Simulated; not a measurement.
Several settings on one geometry of Fe(mmp)2 (C10H22FeO4) (that of the charge 0 quintet, r2SCAN-D4/def2-SVP). The program on 2 threads of AMD EPYC 7R13 on a shared host and a share (18 GiB) of an NVIDIA H100 80GB HBM3; times are rough.

Cartesian coordinates in Å:
```
Fe 0.208 -0.358 -0.296
O 0.966 -1.096 1.228
C 2.168 -0.571 1.708
C 3.350 -1.259 1.011
C 2.245 -0.764 3.224
C 2.189 0.942 1.398
O 1.779 1.085 0.036
C 1.630 2.414 -0.433
H 3.259 -2.347 1.144
H 3.328 -1.043 -0.069
H 4.323 -0.931 1.414
H 2.256 -1.841 3.452
H 1.354 -0.326 3.700
H 3.148 -0.304 3.660
H 3.191 1.393 1.534
H 1.464 1.473 2.048
H 1.150 2.342 -1.418
H 2.613 2.911 -0.510
H 0.979 2.998 0.245
O -0.596 0.460 -1.753
C -1.927 0.157 -2.050
C -1.989 -1.087 -2.949
C -2.588 1.355 -2.736
C -2.664 -0.124 -0.722
O -1.826 -1.004 0.031
C -2.268 -1.314 1.342
H -1.366 -0.915 -3.839
H -1.585 -1.959 -2.411
H -3.017 -1.319 -3.273
H -2.084 1.545 -3.696
H -2.472 2.253 -2.109
H -3.660 1.188 -2.930
H -3.656 -0.593 -0.873
H -2.795 0.820 -0.153
H -1.440 -1.844 1.830
H -3.172 -1.947 1.306
H -2.493 -0.391 1.908
```

Totals from different functionals, basis sets or treatments of relativity can't be compared as stabilities.

The 6-31G sets use Cartesian d functions.

Scalar relativity in a set contracted without it gives distorted totals.

**Question.** Give the basis size and estimate the energy, ⟨S²⟩ and time of these runs.

```json
{"run": "1", "method": "ROKS PBE0/def2-SVPD", "charge": "0", "state": "quintet", "further keys": "fitting: {mean_field: def2-universal-jkfit}; pseudopotentials: {relativity: scalar}; scf: {omitted_lower_state_checks: [starts]}; forces asked"}
{"run": "2", "method": "ROKS r2SCANh/6-31G", "charge": "0", "state": "quintet", "further keys": "–"}
{"run": "3", "method": "UKS RPBE/6-31G", "charge": "0", "state": "quintet", "further keys": "nuclear_model: gaussian; point_charges: [{charge: 2.00, position_ang: [8.502, -0.967, 0.188]}]; pseudopotentials: {relativity: scalar}; scf: {lower_state_search: off}"}
```

**Answer.** 
```csv
run,functions,energy (Eh),⟨S²⟩,wall time
1,502,-1965.0193,–,13 s
2,199,-1958.1808,–,15 s
3,199,-1966.3105,6.02,8 s
```
